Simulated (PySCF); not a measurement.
**¹⁹F chemical shifts**

How the numbers were obtained: PBE0/pcSseg-1 with gauge-including orbitals, geometry: GFN2-xTB, in PySCF 2.14 (equivalent nuclei averaged, no solvent, a single conformation, no relativistic terms).

Shieldings were converted by a linear fit to measured shifts: ¹⁹F: δ = 146.13 − 0.903σ +14.6 on sp3 carbon (rms 6.0 ppm, 223 shifts, 7.0 ppm with the 5 outliers that the fit left out vs CFCl3, solution or neat liquid). Occasional misses reach two or three times the rms, and more in compound classes unlike the fitted ones.

**Question.** Match the shifts -66.6, -199.9, -216.2, -235.7, -265.9 ppm to `C[C@H]([SiH3])CC(F)(F)F`, `C[Si]1(C)C[C@@H](CF)CO1`, `C[SiH2][C@H](CF)OC1CC1`, `CC/C(=C/[SiH2]CF)OC`, `COC/C(C)=C(\[SiH3])CF`.

**Answer.** -66.6: C[C@H]([SiH3])CC(F)(F)F (fluorine of a CF3 group); -199.9: C[SiH2][C@H](CF)OC1CC1 (fluorine on an sp3 carbon); -216.2: COC/C(C)=C(\[SiH3])CF (fluorine on an sp3 carbon); -235.7: C[Si]1(C)C[C@@H](CF)CO1 (fluorine on an sp3 carbon); -265.9: CC/C(=C/[SiH2]CF)OC (fluorine on an sp3 carbon).

Timing: 5 timed runs behind this (PBE0/pcSseg-1 NMR shielding; inputs of 17 to 22 atoms) took 54 s to 1.9 min of wall time each (median 89 s), on one thread of various Arm Neoverse and Intel Xeon processors. The hosts were shared, so the times are rough.
